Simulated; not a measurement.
Es X, configuration [Rn] 5f4. Method: non-relativistic Kohn-Sham, LDA (Slater exchange, Perdew-Wang correlation), spin-unpolarised, spherical densities, point nucleus; relativity is left out, which matters for an element this heavy; computed with a radial shooting solver on a logarithmic mesh with Libxc functionals.

Unscreened Slater integrals over Kohn-Sham orbitals (hartree).

integral,value
"F0(6p,6p)",0.63795
"F2(6p,6p)",0.35326
"F0(6p,5f)",0.74305
"F2(6p,5f)",0.30285
"G2(6p,5f)",0.13096
"G4(6p,5f)",0.10939
"F0(6p,6s)",0.65707
"G1(6p,6s)",0.45901
"F0(6p,5d)",0.76844
"F2(6p,5d)",0.26751
"G1(6p,5d)",0.068955
"G3(6p,5d)",0.070866
"F0(5f,5f)",1.0252
"F2(5f,5f)",0.52937
"F4(5f,5f)",0.35458
"F6(5f,5f)",0.26399
"F0(5f,6s)",0.77919
"G3(5f,6s)",0.14386
"F0(5f,5d)",1.1084
"F2(5f,5d)",0.56767
"F4(5f,5d)",0.38042
"G1(5f,5d)",0.70342
"G3(5f,5d)",0.44365
"G5(5f,5d)",0.32018
"F0(6s,6s)",0.67883
"F0(6s,5d)",0.80849
"G2(6s,5d)",0.087927
"F0(5d,5d)",1.2185
"F2(5d,5d)",0.64749
"F4(5d,5d)",0.44424

Derived for the open shells (J is the average intra-shell exchange parameter used in DFT+U). 5f: F4/F2 = 0.670, F6/F2 = 0.499, J = (286 F2 + 195 F4 + 250 F6)/6435 = 0.04453 hartree.

The calculation behind this took 0.12 s of wall time on one thread (processor not recorded).
